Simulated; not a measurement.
Program: an electronic-structure code. Geometries: PBE0-D4/def2-TZVP. ΔE: electronic, gas phase. CCSD(T)/CBS adds triple-zeta CCSD(T) − MP2 to the extrapolated MP2 energy (def2 sets, frozen cores). DFT in def2-TZVPP. Elements past krypton have def2 core potentials. For Ge, In outer-core shells are correlated without core-valence functions, which leaves a few kJ/mol of doubt a bond. Scalar relativity is left out up to krypton. One conformer a species, not always the lowest.

Reaction (redistribution): `C[O][In]([F])[SH]` + `O[SiH](F)[S][GeH3]` → `C[O][In]([OH])[SH]` + `F[SiH](F)[S][GeH3]`

Task: Is it downhill or uphill in electronic energy at CCSD(T)/CBS, and by how much? (Best estimate.)

Result: the program gave: Downhill: ΔE = -9.1 kJ/mol.

Task: What do these levels give: ωB97X-V, MP2/def2-TZVPP, SCS-MP2/def2-TZVPP, CCSD(T)/def2-TZVPP, MP2/def2-QZVPP, CCSD/CBS(def2)? (Best estimate.)

Result: Computed: ωB97X-V -2.6, MP2/def2-TZVPP -11.1, SCS-MP2/def2-TZVPP -10.2, CCSD(T)/def2-TZVPP -9.4, MP2/def2-QZVPP -11.0, CCSD/CBS(def2) -8.4 kJ/mol.

Largest T1 diagnostic among the species: 0.016.

In def2-TZVPP, CCSD(T) changes the Hartree–Fock value by −7.7 kJ/mol (the triples alone add −0.7 kJ/mol) and MP2 changes it by −9.4 kJ/mol.

Wall-clock times of runs on species here (9 to 10 atoms): PBE0-D4/def2-TZVPP single point (4 runs), 2.5 to 4.9 s each on 2 to 4 threads; PBE0-D4/def2-TZVP vibrational analysis (2 runs), 2 to 2.3 min each on 4 threads. They ran on various AMD EPYC and Intel Xeon processors. The hosts were shared with other jobs. The program was a development build.
